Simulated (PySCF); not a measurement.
Bonds: In1-C2, In1-C3, In1-N4, In1-N10, N4-C5, N4-In7, C5-S6, In7-C8, In7-C9, In7-N10, N10-C11, C11-S12. C2 carries H13, H14, H15; C3 carries H16, H17, H18; C8 carries H19, H20, H21; C9 carries H22, H23, H24.

Geometry: PBE0-D3(BJ)/def2-SVP; GIAO absolute shieldings from PySCF 2.14.0 with density-fitted response routines, gas phase, scalar relativity only through the core potential, averaged over equivalent atoms.

At B3LYP/pcSseg-1 (def2-TZVP on In) (344 basis functions):
```csv
atoms,σ (ppm)
C5/C11,11.1
C2/C3/C8/C9,183.8
N4/N10,100.9
S6/S12,706.1
H13/H14/H15/H16/H17/H18/H19/H20/H21/H22/H23/H24,31.05
```

Estimate the result of repeating the calculation with PBE0/pcSseg-1 (def2-TZVP on In).

## Answers


```tsv
atoms	σ at PBE0/pcSseg-1 (def2-TZVP on In)	change
C5/C11	16.4	+5.3
C2/C3/C8/C9	189.8	+6.0
N4/N10	106.4	+5.5
S6/S12	716.3	+10.2
H13/H14/H15/H16/H17/H18/H19/H20/H21/H22/H23/H24	30.97	-0.08
```

The largest change is at S6/S12 (sulfur bonded to C). Cost: 344 basis functions.

In is described by an effective core potential, so it has no shielding of its own here; spin–orbit effects on the atoms bonded to it, which can be large, are absent, and the values of these neighbours are rough.

Wall time of the runs with 24 atoms in the input: B3LYP/pcSseg-1 In:def2-TZVP NMR shielding, 48 s; PBE0/pcSseg-1 In:def2-TZVP NMR shielding, 60 s. They ran on 2 threads of AMD EPYC 9R45. The times give a sense of scale, and aren't a controlled comparison. The hosts were shared, so the times are rough.
